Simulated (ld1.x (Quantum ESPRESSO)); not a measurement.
**BLYP PAW dataset for gallium, scalar-relativistic all-electron reference.**

* Element: gallium (Ga)
* Generator: ld1.x (Quantum ESPRESSO) 7.5
* Type: PAW
* Functional: BLYP
* Relativity: scalar-relativistic
* Frozen core: [Ar] 3d10
* Valence charge: 3
* Reference configuration: 4s2 4p1
* Partial waves: 4s (bound): rcut 1.95, rcutus 2.20 bohr; 4s channel at 0.05 Ry: rcut 1.95, rcutus 2.20 bohr; 4p (bound): rcut 2.00, rcutus 2.60 bohr; 4p channel at 0.15 Ry: rcut 2.00, rcutus 2.60 bohr
* Local potential: all-electron potential smoothed inside 2.55 bohr (lloc = -2)
* Core correction: Bessel-smoothed model core inside 1.20 bohr
* Augmentation charge: PSQ, inside the norm-conserving radii

Problem. Estimate the cutoffs (Ry, on a coarse ladder) from which the occupation-weighted sum of valence levels, in a spherical-Bessel basis at the reference potential, stays within 10 and 1 mRy of its value at 400 Ry.

Solution. 6 Ry and 8 Ry.

Problem. Does the potential have ghost states?

Solution. No extra level below or beside the all-electron valence levels (s, p, d, f tested).

Problem. Is the overlap operator S = 1 + Σ q|β⟩⟨β| positive definite (Bessel basis up to 400 Ry)?

Solution. Yes: its lowest eigenvalue is 0.40 (s channel).

Test run stopped at test 1 of 7 (negative rho).

Run time: the calculation behind this took 3 s of wall time on one thread (processor not recorded).
